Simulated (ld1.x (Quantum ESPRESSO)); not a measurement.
barium (Ba): TM pseudisation with LDA (PZ), scalar-relativistic reference atom.

barium (Ba), norm-conserving Troullier–Martins (Kleinman–Bylander form), made with ld1.x (Quantum ESPRESSO) 7.5 (LDA (PZ), scalar-relativistic). Core [Kr] 4d10, reference 5s2 5p6 5d0 6s2 6p0. Waves: 5s (bound): rc 2.20 bohr; 5p (bound): rc 2.65 bohr; 5d (bound, empty): rc 3.90 bohr. Local part: the d channel. Core correction: Bessel-smoothed model core inside 1.55 bohr.

Occupied shells without a wave of their own: 6s. They enter only through the test configuration that unscreens the potential, and ld1.x also counts them in the model core charge.

(1) Does this generation succeed?

## Answers

(1) No. ld1.x (Quantum ESPRESSO) 7.5 stopped with "run_pseudo: Errors in PS-KS equation": the pseudo-atom solver did not find the valence states with the expected number of nodes, which is the usual sign of a ghost state. Before that it printed "Warning: n=2, l=0 expected 1 nodes, found 2".

Timing: the calculation behind this lasted 0.59 s of wall time on one thread (processor not recorded).
